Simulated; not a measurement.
`N[CH2][GeH]([OH])[F]` → `N[C](O)(F)[GeH3]`  (isomerisation)

Program: an electronic-structure code. Geometries: PBE0-D4/def2-TZVP. ΔE: electronic, gas phase. CCSD(T)/CBS adds triple-zeta CCSD(T) − MP2 to the extrapolated MP2 energy (def2 sets, frozen cores). DFT in def2-TZVPP. B3LYP here is the variant with VWN-RPA as its local correlation; programs differ in this. For Ge outer-core shells are correlated without core-valence functions, which leaves a few kJ/mol of doubt a bond. Scalar relativity is left out up to krypton. Each species was taken in one conformer, which may not be the lowest.

`N[CH2][GeH]([OH])[F]`:

Cartesian coordinates in Å:
```
N 0.681 0.071 1.747
C 0.307 -0.674 0.554
Ge -0.208 0.557 -0.862
O -1.344 -0.305 -1.907
F 1.177 0.924 -1.856
H -0.128 0.486 2.190
H 1.117 -0.534 2.430
H 1.185 -1.199 0.169
H -0.489 -1.421 0.680
H -0.751 1.930 -0.426
H -1.549 0.164 -2.719
```

`N[C](O)(F)[GeH3]`:

```xyz
11

N     1.366    0.348   -0.438
C     0.080    0.476    0.162
O     0.047    0.430    1.546
F    -0.381    1.723   -0.237
Ge   -1.175   -0.928   -0.511
H     1.927    1.181   -0.290
H     1.853   -0.466   -0.086
H     0.688    1.066    1.891
H    -0.496   -2.295   -0.326
H    -2.482   -0.873    0.288
H    -1.428   -0.662   -1.999
```

| level | ΔE (eV) |
| --- | --- |
| B2PLYP | 2.21 |
| B3LYP | 2.12 |
| SCS-MP2/def2-QZVPP | 2.36 |
| CCSD/CBS(def2) | 2.24 |

(1) What does CCSD(T)/CBS give? (Best estimate.)

Largest T1 diagnostic among the species: 0.012.

## Answers

(1) The program gave: +2.21 eV. The listed levels differ from it by 0.00, -0.09, 0.15, 0.03 eV.

From PBE to PBE0 (25 % exact exchange), in def2-TZVPP and without D4, ΔE moves by +0.06 eV.

CCSD(T)/CBS has its own doubt, a few kJ/mol and more with outer-core shells, so smaller differences from it don't rank the levels.

Wall-clock times of runs on species here (11 atoms): PBE0-D4/def2-TZVPP single point (2 runs), 3.4 to 3.5 s each; MP2/def2-QZVPP single point (2 runs), 29 to 30 s each; PBE0-D4/def2-TZVP relaxation (2 runs), 41 to 45 s each; CCSD(T)/def2-TZVPP single point (2 runs), 5.4 to 5.6 min each. They ran on 4 threads of Arm Neoverse V1. The hosts were shared, so the times are rough. The program was a development build.
